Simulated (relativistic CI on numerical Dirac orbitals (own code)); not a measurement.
# Forbidden transitions in Fr¹⁷⁺

Calculated at this level of theory: Dirac-Coulomb-Breit CI, KLI orbitals optimised for each configuration, a model potential for QED, unscaled Slater integrals (own radial code, finite nucleus).

CI space (outside the closed core [Kr] 4d10 4f14): 5s2 5p6 5d2, 5s2 5p6 5d 5f, 5s2 5p5 5d3, 5s2 5p6 5d 6s, 5s2 5p6 5f2, 5s2 5p6 5d 5g, 5s 5p6 5d3, 5s2 5p6 5d 6p, 5s2 5p6 6s2, 5s2 5p5 5d2 5f, 5s2 5p6 5f 6s, 5s2 5p6 6s 6p, 5s2 5p6 5d 6d, 5s2 5p6 5f 6p, 5s2 5p6 5g2. Double excitations out of closed p, d and f shells are left out; levels of such configurations are missing from the list, as are those of other unlisted configurations, and high levels can miss mixing partners. These lack a partner that the ground configuration has and come out too high: 5s2 5p5 5d2 5f.

```csv
λ vac (Å),Lower,Upper,Type,A (s⁻¹),gf,Branching (%)
124.25,5s2 5p6 5d2 3F_4 [7],5s2 5p6 5d 5f 3H°_6 [89],M2,2.68e+03,8.06e-08,58.7
134.55,5s2 5p6 5d2 1G_4 [5],5s2 5p5 5d3 3H°_6 [56],M2,1.02e+03,3.60e-08,40.6
136.25,5s2 5p6 5d2 3F_3 [3],5s2 5p6 5d 6s 1D_2 [41],E2,1.30e+06,1.80e-05,11.1
137.61,5s2 5p6 5d2 3F_3 [3],5s2 5p6 5d 6s 3D_3 [37],E2,1.71e+06,3.40e-05,17.9
138.05,5s2 5p6 5d2 3F_2 [1],5s2 5p6 5d 6s 3D_2 [21],E2,3.36e+06,4.81e-05,32.8
138.72,5s2 5p6 5d2 3F_2 [1],5s2 5p6 5d 6s 3D_1 [19],E2,3.57e+06,3.09e-05,39.9
139.01,5s2 5p6 5d2 3F_4 [7],5s2 5p5 5d3 3H°_6 [61],M2,4.38e+02,1.65e-08,8.6
139.33,5s2 5p6 5d2 3P_2 [4],5s2 5p6 5d 6s 1D_2 [41],E2,8.48e+05,1.23e-05,7.3
140.05,5s2 5p6 5d2 1G_4 [5],5s2 5p6 5d 6s 1D_2 [41],E2,1.90e+06,2.80e-05,16.3
140.75,5s2 5p6 5d2 3P_2 [4],5s2 5p6 5d 6s 3D_3 [37],E2,1.29e+06,2.69e-05,13.5
141.48,5s2 5p6 5d2 1G_4 [5],5s2 5p6 5d 6s 3D_3 [37],E2,2.54e+06,5.34e-05,26.6
141.72,5s2 5p6 5d2 3P_1 [6],5s2 5p6 5d 6s 3D_3 [37],E2,9.59e+05,2.02e-05,10.0
144.63,5s2 5p6 5d2 3P_0 [2],5s2 5p6 5d 6s 3D_2 [21],E2,8.59e+05,1.35e-05,8.4
148.11,5s2 5p6 5d2 3F_3 [3],5s2 5p6 5d 6s 3D_2 [21],E2,2.12e+06,3.49e-05,20.7
148.88,5s2 5p6 5d2 3F_3 [3],5s2 5p6 5d 6s 3D_1 [19],E2,2.03e+06,2.02e-05,22.7
149.19,5s2 5p6 5d2 3F_4 [7],5s2 5p6 5d 6s 1D_2 [41],E2,4.03e+06,6.72e-05,34.5
150.81,5s2 5p6 5d2 3F_4 [7],5s2 5p6 5d 6s 3D_3 [37],E2,2.41e+06,5.74e-05,25.2
151.47,5s2 5p6 5d2 3P_2 [8],5s2 5p6 5d 6s 1D_2 [41],E2,2.92e+06,5.02e-05,25.0
151.76,5s2 5p6 5d2 3P_2 [4],5s2 5p6 5d 6s 3D_2 [21],E2,7.85e+05,1.35e-05,7.6
152.56,5s2 5p6 5d2 3P_2 [4],5s2 5p6 5d 6s 3D_1 [19],E2,1.70e+06,1.78e-05,19.0
152.61,5s2 5p6 5d2 1G_4 [5],5s2 5p6 5d 6s 3D_2 [21],E2,2.89e+06,5.05e-05,28.2
153.15,5s2 5p6 5d2 3P_2 [8],5s2 5p6 5d 6s 3D_3 [37],E2,6.01e+05,1.48e-05,6.3
153.71,5s2 5p6 5d2 3P_1 [6],5s2 5p6 5d 6s 3D_1 [19],E2,1.63e+06,1.73e-05,18.3
162.29,5s2 5p6 5d2 1S_0 [9],5s2 5p6 5d 6s 1D_2 [41],E2,5.36e+05,1.06e-05,4.6
1035.0,5s2 5p6 5d2 3P_1 [6],5s2 5p6 5d2 1S_0 [9],M1,9.58e+03,1.54e-06,96.9
1122.9,5s2 5p5 5d3 5G°_5 [20],5s2 5p5 5d3 3H°_6 [56],M1,6.23e+02,1.53e-06,24.8
1246.0,5s2 5p5 5d3 3H°_6 [24],5s2 5p5 5d3 3H°_6 [56],M1,2.42e+02,7.32e-07,9.6
1356.2,5s2 5p6 5d2 3F_3 [3],5s2 5p6 5d2 3P_2 [8],M1,6.68e+02,9.21e-07,16.8
1365.3,5s2 5p5 5d3 3G°_5 [31],5s2 5p5 5d3 3H°_6 [61],M1,1.77e+02,6.43e-07,3.5
1422.3,5s2 5p6 5d2 3F_2 [1],5s2 5p6 5d2 3P_1 [6],M1,1.73e+02,1.57e-07,18.6
1529.0,5s2 5p6 5d2 3F_2 [1],5s2 5p6 5d2 3P_2 [4],M1,1.34e+03,2.34e-06,97.8
1571.9,5s2 5p5 5d3 5F°_5 [35],5s2 5p5 5d3 3H°_6 [61],M1,1.24e+03,5.98e-06,24.4
1571.9,5s2 5p6 5d2 3F_3 [3],5s2 5p6 5d2 3F_4 [7],M1,2.81e+03,9.38e-06,80.0
1711.4,5s2 5p5 5d3 3H°_6 [24],5s2 5p5 5d3 3I°_7 [47],M1,7.54e+02,4.97e-06,93.5
1738.3,5s2 5p6 5d2 3P_2 [4],5s2 5p6 5d2 3P_2 [8],M1,2.30e+03,5.20e-06,57.7
1781.9,5s2 5p5 5d3 5G°_6 [38],5s2 5p5 5d3 3H°_6 [61],M1,2.18e+03,1.35e-05,42.8
1872.6,5s2 5p5 5d3 3G°_5 [31],5s2 5p5 5d3 3H°_6 [56],M1,3.74e+02,2.56e-06,14.9
1894.9,5s2 5p5 5d3 5G°_5 [20],5s2 5p5 5d3 5G°_6 [38],M1,5.93e+02,4.15e-06,29.5
1900.3,5s2 5p6 5d2 3P_1 [6],5s2 5p6 5d2 3P_2 [8],M1,9.59e+02,2.60e-06,24.1
2032.9,5s2 5p6 5d2 3F_2 [1],5s2 5p6 5d2 3F_3 [3],M1,2.40e+03,1.04e-05,100.0
2221.0,5s2 5p5 5d3 3H°_5 [44],5s2 5p5 5d3 3H°_6 [61],M1,6.64e+02,6.39e-06,13.1
2273.7,5s2 5p5 5d3 3H°_6 [24],5s2 5p5 5d3 5G°_6 [38],M1,1.31e+03,1.32e-05,65.1
2287.6,5s2 5p6 5d2 1G_4 [5],5s2 5p6 5d2 3F_4 [7],M1,6.97e+02,4.92e-06,19.8
2676.8,5s2 5p6 5d2 3P_0 [2],5s2 5p6 5d2 3P_1 [6],M1,7.49e+02,2.41e-06,80.3
5024.5,5s2 5p6 5d2 3F_3 [3],5s2 5p6 5d2 1G_4 [5],M1,7.28e+01,2.48e-06,97.3
```

Terms are leading LS components. Brackets give the number of a level in order of energy, since labels repeat. The list gives strong lines, with weight on those to low levels, among the lowest 200 of 754 levels, so that lines to higher ones, which can be the strongest, are missing. Levels whose partners in the same complex of configurations lie outside the list can be far off, and so can their lines. Rates are taken at the computed energies, electric ones in the length gauge.

At this charge energies of transitions that change n are usually good to better than 1 %, and those within a shell (Δn = 0) to a few per cent. Terms inside the open d or f shell come out 10 to 20 % too wide with unscaled integrals.

**Question.** From the table, what is the radiative lifetime of 5s2 5p6 5d 6s 1D_2?

**Answer.** The listed rates from this level add up to about 1.15e+07 s⁻¹, 99 % of its decay; with all channels τ = 8.57e-08 s.

LS names give the leading component of a level, which can be under half, so a name can repeat, a term be missing and a line seem to break the LS rules.

Run time: the calculation behind this needed 1.9 s (wall time) on one thread of Intel Xeon Platinum 8375C (Ice Lake). The host was shared, so the time is rough.
